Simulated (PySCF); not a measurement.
# Which proton of 2,4-difluoroaniline is most acidic?

Molecule: 2,4-difluoroaniline, `Nc1ccc(F)cc1F` (C6H5F2N). Coordinates in Å; atoms count from 1 in this order:
```
N     2.1903   -0.7726   -0.0991
C     0.8778   -0.3473   -0.0371
C    -0.2062   -1.2260    0.0957
C    -1.5223   -0.7681    0.1061
C    -1.7660    0.5912   -0.0231
F    -3.0269    1.0437   -0.0168
C    -0.7264    1.5038   -0.1567
C     0.5686    1.0147   -0.1608
F     1.5958    1.8733   -0.2791
H     2.4009   -1.6646    0.3266
H     2.8979   -0.0657    0.0510
H    -0.0099   -2.2969    0.1885
H    -2.3585   -1.4607    0.2105
H    -0.9165    2.5729   -0.2537
```

Computed at ωB97X-D3(BJ)/ma-def2-TZVP // PBE0-D3(BJ)/ma-def2-SVP with PySCF (density fitting, grid level 2). The prefix ma- adds one diffuse s and one diffuse p function on all atoms but H. ωB97X-D3(BJ) is ωB97X-V with D3(BJ) in place of VV10. Zero-point and thermal terms (298.15 K, 1 bar) come from unscaled GFN2-xTB harmonic frequencies, with soft modes damped to free rotors in the entropy. These were taken at the GFN2-xTB minima.

| site | product | ΔH(acid) / kcal/mol | ΔG(acid) / kcal/mol | gas share | above best in diethyl ether / kcal/mol |
| --- | --- | --- | --- | --- | --- |
| N1 (aryl amine nitrogen) | `[NH-]c1ccc(F)cc1F` | 365.7 | 358.2 | > 99.9 % | 0.00 |
| C7 (aromatic carbon) | `Nc1ccc(F)[c-]c1F` | 379.8 | 371.9 | < 0.1 % | 10.33 |
| C3 (aromatic carbon) | `Nc1[c-]cc(F)cc1F` | 387.9 | 379.9 | < 0.1 % | 20.75 |
| C4 (aromatic carbon) | `Nc1c[c-]c(F)cc1F` | 389.1 | 381.1 | < 0.1 % | 19.26 |

ΔH and ΔG refer to AH → A⁻ + H⁺ in the gas phase. Shares are Boltzmann weights among the listed products; an error of 10 kJ/mol changes a ratio about 56-fold. Sites whose products fell apart, merged with another or lost in a GFN2-xTB screen aren't listed. Values in solvent are IEF-PCM free energies relative to the most favourable product.

Among these, N1 (aryl amine nitrogen) wins by 13.7 kcal/mol in gas-phase free energy over C7.

In diethyl ether the product from N1 is solvated 37.7 kcal/mol more strongly than the parent (electrostatics only).

Measured values (NIST Chemistry WebBook, evaluated or the median of agreeing entries): deprotonation enthalpy (ΔH) 1510 kJ/mol (computed 1530, difference 20); gas-phase acidity (ΔG) 1480 kJ/mol (computed 1499, difference 19). These are compared with the most favourable site that keeps the skeleton.

Caveats: the order of C3 and C4 is undecided: the gaps lie inside the method's error (some 10 kJ/mol, one structure a species).

Run with `OMP_NUM_THREADS=1 python redox_run.py task.json out` on 1 thread of Arm Neoverse V1, a shared host. Structures, frequencies and single points: 14 min of wall time.
